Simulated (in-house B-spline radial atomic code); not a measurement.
Settings and results of a run for Pa⁷⁺. Computed with a radial B-spline atomic code at the basis-set limit: scalar-relativistic (X2C) HSE06, spin-polarised, spherical fractional occupations, Fermi nucleus of rms radius 5.69952 fm.

Command:
```bash
python run_scf.py task.json out
```
Settings (nuclear radius in fm, mass in u):
```
Z                91
configuration    [Xe] 4f14 5d10 6s2 6p4
hamiltonian      x2c
method           hse06
spin_polarised   True
nucleus          fermi
rms_radius       5.69952
atomic_mass      231.03588
speed_of_light   137.035999084
```

Output (hartree, bohr):
```
 radial grid: 68 intervals, B-splines of order 8, outer radius 24.9351 bohr

 iter        energy (Eh)    residual
    1      -27191.367981    1.35e+00
    2      -27201.756925    3.80e-01
    3      -27204.022286    1.01e-01
    4      -27204.172312    3.51e-02
    5      -27204.188943    1.15e-02
    6      -27204.190827    1.69e-03
    7      -27204.190882    4.54e-04
    8      -27204.190884    1.63e-05
    9      -27204.190884    7.12e-07

 total energy                    -27204.19088
 kinetic                           33133.6771
 electron-nucleus                 -69799.6726
 Hartree                            9934.0811
 exact exchange                     -115.0777
 exchange-correlation               -357.1988

 orbital      occ     eigenvalue          <r>       <r^2>       <1/r>       r_max
 1s up      1.000     -4142.1497    0.0129402 0.000241562     138.507    0.007215
 1s down    1.000     -4142.1447    0.0129402 0.000241561     138.507    0.007215
 2s up      1.000      -775.2390     0.057246   0.0039564     33.0866      0.0489
 2s down    1.000      -775.2367     0.057246  0.00395639     33.0865      0.0489
 2p up      3.000      -652.2244    0.0532986   0.0034991     24.4103     0.04099
 2p down    3.000      -652.2200    0.0532988  0.00349912     24.4102     0.04099
 3s up      1.000      -198.2249      0.14955   0.0257568     11.6929      0.1391
 3s down    1.000      -198.2213     0.149551   0.0257568     11.6927      0.1391
 3p up      3.000      -163.6769      0.15303   0.0272947     9.43215      0.1408
 3p down    3.000      -163.6723     0.153031   0.0272951     9.43201      0.1408
 3d up      5.000      -130.9166     0.140191   0.0229861     8.54439      0.1154
 3d down    5.000      -130.9136     0.140191    0.022986     8.54439      0.1154
 4s up      1.000       -52.9612     0.325723    0.119887     4.90233      0.3102
 4s down    1.000       -52.9548     0.325727    0.119888     4.90208      0.3102
 4p up      3.000       -41.5450     0.348769    0.138295     4.10813      0.3295
 4p down    3.000       -41.5379     0.348773    0.138294     4.10792      0.3295
 4d up      5.000       -29.1967      0.36388    0.152471     3.64932       0.334
 4d down    5.000       -29.1911     0.363848    0.152442     3.64958       0.334
 5s up      1.000       -14.2560     0.682483    0.520319     2.12801      0.6478
 5s down    1.000       -14.2388     0.682695    0.520586     2.12691       0.648
 5p up      3.000       -10.6881     0.762361    0.651623     1.79319       0.715
 5p down    3.000       -10.6714     0.762314    0.651312     1.79246      0.7155
 4f up      7.000       -16.3314     0.362067    0.153644     3.28697      0.2912
 4f down    7.000       -16.3263     0.362018    0.153599     3.28731      0.2912
 5d up      5.000        -6.6573     0.894602    0.906117     1.47711      0.8116
 5d down    5.000        -6.6384     0.891436    0.898964     1.48162      0.8112
 6s up      1.000        -4.6524       1.4279     2.26031    0.944637       1.352
 6s down    1.000        -4.5425       1.4223     2.24545    0.952026       1.345
 6p up      3.000        -3.6222      1.64079     2.98626    0.795754       1.549
 6p down    1.000        -3.4788      1.65022     3.02405    0.791449       1.551
```

Cost of the run: 3.1 s on 1 thread of Arm Neoverse N1, with other jobs on the host.

Caution: exact exchange at fractional occupations of open shells leaves self-interaction of up to several eV.

One-electron X2C: radii and densities carry no picture-change correction, so inner-shell <1/r> comes out high (for 1s by about 2 % at Z = 33, 5 % at 54, 10 % at 75, 30 % at 118) and <r> low.
